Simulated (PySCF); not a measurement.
H2P, doublet, at a GFN2-xTB geometry.

Here is a job for PySCF.
```python
from pyscf import gto, scf, dft

mol = gto.M(
    atom='''
P     0.003008   -0.000801    0.114347
H    -0.022380    1.002212   -0.850635
H    -0.022740   -0.990204   -0.864575
''',
    basis='6-311g**',
    charge=0,
    spin=1,
    verbose=4,
)

mf = dft.UKS(mol)
mf.xc = 'pbe'
mf = mf.density_fit(auxbasis='def2-universal-jkfit')
mf.kernel()
```

Question: What does this run give for the <S^2>, HOMO energy, Mulliken (on the basis functions themselves) charges in atom order, number of basis functions?

Answer: 
The <S^2> comes out as 0.753. The HOMO energy is -6.04 eV and the Mulliken (on the basis functions themselves) charges in atom order comes out as P1 -0.02, H2 0.01, H3 0.01. The number of basis functions is 38.

These values belong to the state on which the SCF converged, which isn't shown to be the lowest.
